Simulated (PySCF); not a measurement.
# Nonlinear optical response: SMILES S=Cc1ccccc1, C7H6S

Geometry:
| atom | x (Å) | y (Å) | z (Å) |
| --- | --- | --- | --- |
| S1 | 3.443 | -0.957 | 0.076 |
| C2 | 2.319 | 0.041 | -0.541 |
| C3 | 0.893 | 0.071 | -0.234 |
| C4 | 0.076 | 1.017 | -0.876 |
| C5 | -1.288 | 1.073 | -0.606 |
| C6 | -1.851 | 0.184 | 0.308 |
| C7 | -1.048 | -0.763 | 0.954 |
| C8 | 0.311 | -0.820 | 0.686 |
| H9 | 2.626 | 0.799 | -1.281 |
| H10 | 0.524 | 1.711 | -1.592 |
| H11 | -1.915 | 1.812 | -1.110 |
| H12 | -2.922 | 0.226 | 0.522 |
| H13 | -1.493 | -1.458 | 1.669 |
| H14 | 0.961 | -1.549 | 1.176 |

Computed, not measured: quadratic response CAM-B3LYP/aug-cc-pVDZ first hyperpolarisability, Taylor convention, gas phase (PySCF 2.14.0). Geometry: PBE0-D3(BJ)/def2-SVP.

**Question.** Give β for the processes computed.

**Answer.** In au, Taylor convention; the vector part is βᵢ = ⅓ Σⱼ (βᵢⱼⱼ + βⱼᵢⱼ + βⱼⱼᵢ); β∥ is 3/5 of the vector part along the dipole, the dipole points from − to +:
| process | λ (nm) | β vector norm | β∥ | β HRS | depolarisation ratio |
| --- | --- | --- | --- | --- | --- |
| static β(0;0,0) | ∞ | 952.8 | 546.5 | 398.0 | 4.86 |
| second harmonic β(−2ω;ω,ω) | 1907 | 1085.1 | 623.2 | 452.0 | 4.90 |
| Pockels β(−ω;ω,0) | 1907 | 994.0 | 570.3 | – | – |
| Pockels β(−ω;ω,0) | 1064 | 1095.5 | 629.2 | – | – |

Second harmonics within 0.3 eV of the first excitation or beyond it are left out.

**Question.** Which lowest excitations, dipole and polarisabilities go with it?

**Answer.** S1 2.22 eV (f = 0.000); S2 4.25 eV (f = 0.390); S3 4.52 eV (f = 0.057); dipole 3.32 D; isotropic α 110.9 au static, 111.7 au at 1907 nm, 113.4 au at 1064 nm, 114.1 au at 953.5 nm.

Timing: the PySCF run behind this (14 atoms in its input) took 81 s of wall time on one thread of Arm Neoverse N1, with a peak memory of 0.99 GiB. The host was shared with other jobs.
